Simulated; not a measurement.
Results of a calculation; reference values are marked as such.
Species: Po55+. Configuration: [Ar] 3d10 4s1. Code: a radial shooting solver on a logarithmic mesh with Libxc functionals. Model: scalar-relativistic Kohn-Sham, MS2 meta-GGA, spin-unpolarised, spherical densities, finite nucleus; meta-GGA in the generalised Kohn-Sham scheme; Fermi nuclear charge, rms radius 5.5628 fm.

Unscreened Slater integrals over Kohn-Sham orbitals (eV). Empty in this configuration: 4p.

F0(4s,4s): 74.828
F0(4s,3d): 93.442
G2(4s,3d): 9.1373
F0(4s,3p): 91.765
G1(4s,3p): 9.5266
F0(4s,3s): 91.865
G0(4s,3s): 7.2820
F0(4s,4p): 73.691
G1(4s,4p): 49.500
F0(3d,3d): 163.86
F2(3d,3d): 84.139
F4(3d,3d): 54.290
F0(3d,3p): 153.08
F2(3d,3p): 73.678
G1(3d,3p): 79.860
G3(3d,3p): 53.064
F0(3d,3s): 153.72
G2(3d,3s): 63.643
F0(3d,4p): 91.679
F2(3d,4p): 27.199
G1(3d,4p): 8.7727
G3(3d,4p): 8.9577
F0(3p,3p): 146.87
F2(3p,3p): 73.459
F0(3p,3s): 147.17
G1(3p,3s): 96.226
F0(3p,4p): 90.058
F2(3p,4p): 29.026
G0(3p,4p): 7.9116
G2(3p,4p): 9.5193
F0(3s,3s): 147.77
F0(3s,4p): 90.053
G1(3s,4p): 8.5223
F0(4p,4p): 72.663
F2(4p,4p): 37.645

Run time: the run behind this took 0.09 s of wall time on one thread (processor not recorded).
